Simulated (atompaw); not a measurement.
## PBE PAW (atompaw) dataset for Cl, scalar-relativistic all-electron reference.

- Element: Cl
- Generator: atompaw 4.2.0.5
- Type: PAW
- Functional: PBE
- Relativity: scalar-relativistic
- Frozen core: [Ne]
- Valence charge: 7
- Reference configuration: 3s1.5 3p5.5
- Partial waves: 3s (bound): rc 1.40 bohr; 3s channel at -1 Ry: rc 1.40 bohr; 3p (bound): rc 1.40 bohr; 3p channel at 2.65 Ry: rc 1.40 bohr; 3d channel at 0.05 Ry: rc 1.20 bohr; 3d channel at 2.3 Ry: rc 1.40 bohr
- Local potential: troulliermartins scheme with l = 3 at 1 Ry, radius 1.05 bohr
- Core correction: smooth core density matched at 0.70 bohr
- Augmentation charge: sinc compensation charge, radius 1.30 bohr; PAW radius 1.40 bohr; waves and projectors: custom polynom2 7 10 vanderbiltortho

All-electron outer shells of the reference configuration (PBE, scalar-relativistic, ld1.x):

```
shell  level (eV)  outermost node (bohr)  outermost maximum (bohr)
   2s     -253.39                   0.12                      0.36
   2p     -192.31                      –                      0.30
   3s      -21.02                   0.55                      1.27
   3p       -8.87                   0.53                      1.43
```

Task: Does this generation succeed?

Result: No. atompaw 4.2.0.5 stopped with "atompaw: The overlap operator has at least one negative eigenvalue!": the overlap operator built from these waves and projectors is not positive definite.

Run time: the atompaw run behind this lasted 1.1 s of wall time on one thread (processor not recorded).
